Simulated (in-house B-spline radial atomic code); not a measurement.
Radial electron density of neutral californium, [Rn] 5f10 7s2. Computed with a radial B-spline atomic code at the basis-set limit: scalar-relativistic (X2C) B97-1, spin-polarised, spherical fractional occupations, exact exchange averaged over the configuration, Fermi nucleus of rms radius 5.84348 fm.

One-electron X2C: radii and densities carry no picture-change correction, so inner-shell <1/r> comes out high (for 1s by about 2 % at Z = 33, 5 % at 54, 10 % at 75, 30 % at 118) and <r> low.

Columns: r (bohr), 4πr²n(r) (electrons per bohr), bar.

```
0.000204    9.496 ##
0.000259    12.63 ###
0.000328    16.57 ####
0.000416    21.58 #####
0.000527    27.84 ######
0.000668    35.66 ########
0.000847    45.28 ##########
 0.00107     56.7 #############
 0.00136    70.54 ################
 0.00173    86.45 ###################
 0.00219    103.5 #######################
 0.00277      121 ###########################
 0.00351    137.4 ###############################
 0.00445    150.3 ##################################
 0.00565    157.3 ###################################
 0.00716    156.1 ###################################
 0.00907    147.2 #################################
  0.0115    134.3 ##############################
  0.0146    125.6 ############################
  0.0185    130.6 #############################
  0.0234    152.6 ##################################
  0.0297    182.2 #########################################
  0.0377    196.9 ############################################
  0.0477    182.8 #########################################
  0.0605    157.8 ###################################
  0.0767    159.3 ####################################
  0.0972    185.6 #########################################
   0.123    183.3 #########################################
   0.156    139.7 ###############################
   0.198    121.6 ###########################
   0.251    140.3 ###############################
   0.318      123 ############################
   0.403    72.47 ################
   0.511    49.72 ###########
   0.648    46.99 ###########
   0.822    35.74 ########
    1.04    23.14 #####
    1.32    15.17 ###
    1.67    8.975 ##
    2.12    4.146 #
    2.69    1.731 
    3.41   0.9014 
    4.32   0.5361 
    5.48   0.2537 
    6.95  0.07811 
    8.81  0.01378 
    11.2 0.001218 
    14.2 5.093e-05
```

On this grid the curve has 4 maxima, near 0.00565, 0.0377, 0.0972, 0.251 bohr.

The 7s up radial function P(r) = rR(r), positive near the nucleus:

| r (bohr) | P |
| --- | --- |
| 0.000204 | 0.01404 |
| 0.000328 | 0.01851 |
| 0.000527 | 0.02392 |
| 0.000847 | 0.03032 |
| 0.00136 | 0.0374 |
| 0.00219 | 0.04424 |
| 0.00351 | 0.04843 |
| 0.00565 | 0.04565 |
| 0.00907 | 0.02953 |
| 0.0146 | -0.004675 |
| 0.0234 | -0.04671 |
| 0.0377 | -0.05657 |
| 0.0605 | 0.01146 |
| 0.0972 | 0.08306 |
| 0.156 | -0.02148 |
| 0.251 | -0.1025 |
| 0.403 | 0.1231 |
| 0.648 | 0.031 |
| 1.04 | -0.2532 |
| 1.67 | 0.06979 |
| 2.69 | 0.5126 |
| 4.32 | 0.4927 |
| 6.95 | 0.1934 |
| 11.2 | 0.02347 |

Cost: the calculation behind this took 0.88 s of wall time on one thread (processor not recorded).
